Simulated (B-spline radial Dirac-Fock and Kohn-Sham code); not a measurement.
Level of theory: multi-electron Dirac-Fock with separately optimised hole states, Breit and Lamb-shift corrections added in first order; a radial B-spline solver. Free neutral atoms.

Q: Order these X-ray lines by photon energy, lowest first.
A. Po Lβ4
B. Ir Lβ2
C. Ga Kβ1
D. U Lβ4
E. Pu Lβ2
F. Ir Lγ5

A: C (10261.7 eV), B (10916.6 eV), F (12127.5 eV), A (13084.6 eV), D (16575.1 eV), E (17250.9 eV).

Values without a named source are computed, but for edge energies of neutral atoms, which are taken from tables.
